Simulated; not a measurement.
A set of 12 reactions (ligand exchange), with CCSD(T)/CBS values in kJ/mol:

```tsv
reaction	ΔE
`BC[SiH](N)Cl` + `O[SiH3]` → `N[SiH](Cl)O[SiH3]` + `BC`	-108.0
`CB(C)O[SiH3]` + H–F → `CB(F)O[SiH3]` + CH₄	-154.3
`B[CH](B)[AlH2]` + `[NH2][AlH2]` → `B[NH][AlH2]` + `B[CH2][AlH2]`	-66.1
`[F][GeH2][SH]` + `BO` → `B[O][GeH2][F]` + H₂S	14.7
`[F][Cd][SH]` + NH₃ → `[NH2][Cd][F]` + H₂S	102.2
`BC[SiH](N)Cl` + `N[SiH](O)O` → `N[Si@H](Cl)O[Si@@H](N)O` + `BC`	-108.9
`[SiH3][SnH3]` + `C#CN` → `C#CN[SiH3]` + `[SnH4]`	-18.6
`O[Si](F)(F)F` + H–F → `F[Si](F)(F)F` + H₂O	-32.7
`CO[CH2][AlH][CH3]` + `C[SiH2]N` → `[CH3][AlH][NH][SiH2]C` + `COC`	-136.1
`[CH3][GaH][CH2]O` + `NCF` → `[CH3][GaH][NH]CF` + CH₃OH	-84.7
`CCB(O)O[SiH3]` + `C[SiH](O)O` → `C[SiH](O)O[SiH3]` + `CCB(O)O`	-16.6
`B[C](F)(Cl)[GeH3]` + CH₃OH → `C[O][GeH3]` + `BC(F)Cl`	-40.6
```

Calculated with an electronic-structure code (gas phase, PBE0-D4/def2-TZVP geometries, no zero-point term in ΔE). CCSD(T)/CBS adds triple-zeta CCSD(T) − MP2 to the extrapolated MP2 energy (def2 sets, frozen cores). This one scheme is used for every species. Functionals use def2-TZVPP. B3LYP here is the variant with VWN-RPA as its local correlation; programs differ in this. def2 core potentials past Kr. For Cd, Ga, Ge, Sn outer-core shells are correlated without core-valence functions, which leaves a few kJ/mol of doubt a bond. Scalar relativity is left out up to krypton. Each species was taken in one conformer, which may not be the lowest. Close contacts that the SMILES don't draw, and that count in the energies: H···Al 2.01 Å in `B[CH](B)[AlH2]`; Cl···B 2.11 Å in `B[C](F)(Cl)[GeH3]`; Cl···B 2.15 Å in `BC(F)Cl`.

Task: Give the mean, mean absolute and largest difference (level minus CCSD(T)/CBS, kJ/mol) for: PBE-D4, PBE0-D4, B3LYP-D4, ωB97X-V, ωB97M-V, B2PLYP, PBE, PBE0, B3LYP, HF/def2-TZVPP, MP2/def2-TZVPP, SCS-MP2/def2-TZVPP, CCSD/def2-TZVPP, SCS-MP2/def2-QZVPP. (An estimate is asked.)

Result: The calculation gave: 
```tsv
level	mean	mean absolute	largest
PBE-D4	7.3	8.1	14.0
PBE0-D4	4.9	5.2	10.3
B3LYP-D4	-2.9	4.3	-10.3
ωB97X-V	-1.4	2.8	-7.8
ωB97M-V	0.0	2.7	-7.5
B2PLYP	-4.6	4.8	-13.9
PBE	6.6	8.4	16.1
PBE0	4.4	5.8	10.6
B3LYP	-4.1	5.7	-18.3
HF/def2-TZVPP	-14.8	17.2	-37.5
MP2/def2-TZVPP	-2.4	3.4	-8.6
SCS-MP2/def2-TZVPP	-6.0	6.0	-12.2
CCSD/def2-TZVPP	-4.3	4.3	-9.2
SCS-MP2/def2-QZVPP	-4.9	4.9	-9.7
```

The largest T1 diagnostic in the set is 0.016, for `[NH2][Cd][F]` (customary mark 0.02).

CCSD(T)/CBS is a level of theory with its own doubt, and the functionals carry their triple-zeta basis error, so these figures describe this set and don't rank the functionals.

Wall-clock times of runs on species here (2 to 15 atoms): PBE-D4/def2-TZVPP single point (43 runs), 0.2 to 23 s each on 2 to 4 threads, plus one NVIDIA H100 GPU for 4 of the runs; B97M-V/def2-TZVPP single point (37 runs), 0.45 to 32 s each on 2 to 4 threads, plus one NVIDIA H100 GPU for one of the runs; MP2/def2-QZVPP single point (31 runs), 3.4 to 50 s each on 2 to 4 threads, plus one NVIDIA H100 GPU for 4 of the runs; PBE0-D4/def2-TZVP vibrational analysis (37 runs), 0.8 s to 5.7 min each on 2 to 4 threads, plus one NVIDIA H100 GPU for one of the runs. They ran on various AMD EPYC, Arm Neoverse and Intel Xeon processors (where recorded). Some hosts and some GPUs were shared with other jobs. The program was a development build.
